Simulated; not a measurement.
Values are calculated unless marked as measured or tabulated.
Rf I, configuration [Rn] 5f14 6d1.5 7s2 7p0.5 (fractional occupations, a model configuration). Level of theory: Dirac Kohn-Sham, LDA (Slater exchange, Perdew-Wang correlation), spin-unpolarised, spherical densities, point nucleus; open shells fill j = l - 1/2 first (a radial shooting solver on a logarithmic mesh with Libxc functionals).

X-ray form factor f0, the Fourier transform of the density (f0(0) = 104):

| sin(theta)/lambda (1/angstrom) | f0 (electrons) |
|---|---|
| 0.05 | 102.432 |
| 0.1 | 98.652 |
| 0.15 | 94.033 |
| 0.2 | 89.217 |
| 0.25 | 84.396 |
| 0.3 | 79.669 |
| 0.4 | 70.883 |
| 0.5 | 63.366 |
| 0.6 | 57.152 |
| 0.8 | 47.754 |
| 1 | 41.015 |
| 1.25 | 34.720 |
| 1.5 | 29.711 |
| 2 | 21.917 |

The run behind this took 0.25 s on one thread (processor not recorded).
